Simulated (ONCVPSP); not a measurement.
# Before and after: ONCV potential for francium

francium (Fr), optimised norm-conserving Vanderbilt (ONCV), made with ONCVPSP 4.0.1 (PBEsol, scalar-relativistic). Core [Xe] 4f14 5d10 6s2, reference 6p6 6d0.5 7s0.5. Waves: 7s: rc 3.95 bohr, ncon 5, nbas 9, qcut 1.3 1/bohr, 2 projectors, debl 3.6 Ha; 6p: rc 3.65 bohr, ncon 4, nbas 7, qcut 4 1/bohr, local; 6d: rc 4.00 bohr, ncon 4, nbas 7, qcut 2.3 1/bohr, 2 projectors, debl 2.9 Ha. Local part: the p channel. Core correction: none.

Change: s: ncon 4, nbas 8.

Cutoffs: the cutoffs (Ha) at which the residual kinetic energy of the hardest occupied pseudo-wave falls to 1 and 0.1 mHa per electron; they do not see the model core or the augmentation charge, which bear on the density cutoff. Errors are all-electron minus pseudo energies relative to the spin-unpolarised reference configuration.

Task: How do hardness, ghosts and transferability respond?

Result: The potential gets neither clearly harder nor softer (3.4 Ha and 4.4 Ha → 3.4 Ha and 4.6 Ha); the errors of the 3 common tests hardly move; neither file shows a bound ghost.

| quantity | base | changed |
| --- | --- | --- |
| cutoff, loose | 3.4 Ha | 3.4 Ha |
| cutoff, tight | 4.4 Ha | 4.6 Ha |
| loose cutoff by channel | s 1.0 Ha, p 3.4 Ha, d 2.1 Ha | s 1.0 Ha, p 3.4 Ha, d 2.1 Ha |
| bound ghosts | none | none |
| GHOST(+) flags under 300 eV | d at 73.8 eV | d at 73.8 eV, s at 114.4 eV |
| tests with a reliable result | 3 of 4 | 3 of 4 |
| error for 6p6 6d0 7s1, meV [ΔE -0.97 eV] | +1.1 | +1.1 |
| error for 6p6 6d0 7s0, meV [ΔE 3.00 eV] | +5.4 | +5.5 |
| error for 6p6 6d0 7s0.5, meV [ΔE 0.55 eV] | +1.7 | +1.8 |
| s: phases at 4.00 bohr within 0.05 rad from the reference energy up to (Ha; the scan ends near 5) | 0.3 | 0.3 |
| p: phases at 3.70 bohr within 0.05 rad from the reference energy up to (Ha; the scan ends near 5) | -0.1 | -0.1 |
| d: phases at 4.05 bohr within 0.05 rad from the reference energy up to (Ha; the scan ends near 5) | 0.2 | 0.2 |

Base: The cutoffs count occupied waves only; projector 2 of the d channel, the hardest unoccupied one, needs 18 Ha at the loose tolerance. Changed file: The cutoffs count occupied waves only; projector 2 of the d channel, the hardest unoccupied one, needs 18 Ha at the loose tolerance.

Cost: two timed runs behind this took 3.9 s of wall time each, on one thread (processor not recorded).
